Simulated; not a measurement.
The numbers below are computed, except where a source is named.
Question: Species: Hs2+. Configuration: [Rn] 5f14 6d5 7s1. Code: a radial shooting solver on a logarithmic mesh with Libxc functionals. Model: Dirac Kohn-Sham, PBEsol, spin-unpolarised, spherical densities, finite nucleus; open shells fill j = l - 1/2 first; Fermi nuclear charge, rms radius 5.97 fm (estimated from 0.836 A^(1/3) + 0.57 fm).

Spin-orbit splittings of the eigenvalues, e(l+1/2) - e(l-1/2), with zeta = 2 splitting/(2l+1) and mean radii in bohr:

| shell | occ. | splitting (eV) | zeta (eV) | <r> j=l-1/2 | <r> j=l+1/2 |
|---|---|---|---|---|---|
| 2p | 6 | ? | ? | 0.03387 | 0.04655 |
| 3p | 6 | 2116 | 1411 | 0.1056 | 0.1282 |
| 3d | 10 | 378.2 | 151.3 | 0.1095 | 0.1158 |
| 4p | 6 | 593.8 | 395.9 | 0.2405 | 0.2823 |
| 4d | 10 | 99.59 | 39.83 | 0.2742 | 0.2856 |
| 4f | 14 | 28.83 | 8.238 | 0.2655 | 0.2709 |
| 5p | 6 | 164.9 | 109.9 | 0.4979 | 0.5824 |
| 5d | 10 | 23.79 | 9.518 | 0.6225 | 0.6491 |
| 5f | 14 | 4.493 | 1.284 | 0.7934 | 0.8141 |
| 6p | 6 | 30.59 | 20.39 | 1.112 | 1.358 |
| 6d | 5 | 2.237 | 0.8948 | 1.837 | 1.955 |
| 7p | 0 | 3.640 | 2.426 | 2.941 | 3.552 |

Estimate the 2p splitting.

Answer: 8827 eV (zeta = 5885 eV).

The run behind this needed 0.29 s of wall time on one thread (processor not recorded).
